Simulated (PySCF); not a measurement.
C₆H₁₅FSi₂.
Numbering: `[CH3:1][CH2:2][Si@@H:3]1[CH2:4][C@@H:5]([F:6])[CH2:7][C@@H:8]1[SiH3:9]`

Structure used (GFN2-xTB), in Å, numbered top down from 1:
```xyz
24
C6H15FSi2 angstrom
C      2.7748    0.9608   -0.6443
C      1.8425   -0.2060   -0.9400
Si     0.6652   -0.5760    0.5063
C     -0.3848   -2.1323    0.1573
C     -1.7799   -1.7297    0.6054
F     -1.8516   -1.8303    1.9878
C     -2.0290   -0.2796    0.2092
C     -0.8522    0.5802    0.6911
Si    -0.8526    2.2917   -0.1328
H      3.3745    0.7528    0.2384
H      2.2046    1.8681   -0.4612
H      3.4493    1.1430   -1.4792
H      1.2774    0.0102   -1.8481
H      2.4429   -1.0920   -1.1515
H      1.4178   -0.7054    1.7638
H     -0.4145   -2.3859   -0.9009
H     -0.0697   -3.0201    0.6995
H     -2.5634   -2.4011    0.2286
H     -2.9732    0.0688    0.6322
H     -2.1139   -0.2454   -0.8786
H     -0.9873    0.7392    1.7652
H     -0.5443    2.1600   -1.5603
H     -2.1812    2.8991   -0.0026
H      0.1368    3.1495    0.5222
```

Probes without a nucleus sit at each ring's centroid and 1 Å off its mean plane on both sides; NICS is minus the shielding there, NICSzz its component along the normal. Level: GIAO PBE0/pcSseg-1 (PySCF, non-relativistic, gas phase) on the GFN2-xTB geometry, one conformer.

Ring bond lengths (Å), with Mayer bond orders in brackets: Si3–C4 1.910 (0.88), C4–C5 1.520 (1.02), C5–C7 1.524 (1.02), C7–C8 1.535 (1.00), C8–Si3 1.917 (0.84).

Q: What do the NICS probes read (ppm)?

A: 
| ring | type | NICS(0) | NICS(1), two faces | NICS(1)zz, two faces | rms pucker (Å) | centre to ring atoms, mean (Å) |
| --- | --- | --- | --- | --- | --- | --- |
| Si3–C4–C5–C7–C8 | 5-membered ring with Si; formal bonds all single | -3.9 | -3.9 / -3.5 | -2.0 / -3.0 | 0.19 | 1.40 |

Q: What do they say, and how far can they be read as aromaticity?

A: 
- Si3–C4–C5–C7–C8: mean NICS(1)zz -2.5 ppm, near zero. Si3, C4, C5, C7, C8 have four or more neighbours; no verdict on aromaticity is drawn.

Q: What is the mean of the two in-plane components of NICS at the first NICS(1) probe listed for ring Si3–C4–C5–C7–C8, 1 Å off the ring?

A: The isotropic value is a third of the trace: (3 × -3.9 − (-2.0))/2 = -4.8 ppm.

Q: List the ring angles and the Hirshfeld charges of the ring atoms.

A: 
- Si3–C4–C5–C7–C8: Si3 94.2° (+0.366 e), C4 103.6° (-0.176 e), C5 109.0° (+0.062 e), C7 109.0° (-0.081 e), C8 103.8° (-0.200 e); sum 519.7° against 540° for a flat convex ring.

Q: What are the shieldings of the ring atoms and their hydrogens in the same run (means over atoms taken as equivalent)?

A: 
```json
{"atoms": "Si3", "environment": "SiH silicon", "σ isotropic (ppm)": "343.7"}
{"atoms": "C4", "environment": "sp3 carbon bound to silicon", "σ isotropic (ppm)": "164.3"}
{"atoms": "C5", "environment": "sp3 C–F carbon", "σ isotropic (ppm)": "88.4"}
{"atoms": "C7", "environment": "ring CH2 carbon", "σ isotropic (ppm)": "144.7"}
{"atoms": "C8", "environment": "sp3 carbon bound to silicon", "σ isotropic (ppm)": "187.2"}
{"atoms": "H15", "environment": "Si–H hydrogen", "σ isotropic (ppm)": "27.08"}
{"atoms": "H16", "environment": "methylene hydrogen", "σ isotropic (ppm)": "31.21"}
{"atoms": "H17", "environment": "methylene hydrogen", "σ isotropic (ppm)": "30.29"}
{"atoms": "H18", "environment": "methine hydrogen", "σ isotropic (ppm)": "26.25"}
{"atoms": "H19", "environment": "methylene hydrogen", "σ isotropic (ppm)": "29.26"}
{"atoms": "H20", "environment": "methylene hydrogen", "σ isotropic (ppm)": "30.61"}
{"atoms": "H21", "environment": "methine hydrogen", "σ isotropic (ppm)": "30.94"}
```

Timing: the PBE0/pcSseg-1 NMR shielding run behind this (24 atoms in its input) took 1.7 min (wall time) on one thread of Arm Neoverse N1, with a peak memory of 1.1 GiB. The host was shared with other jobs.
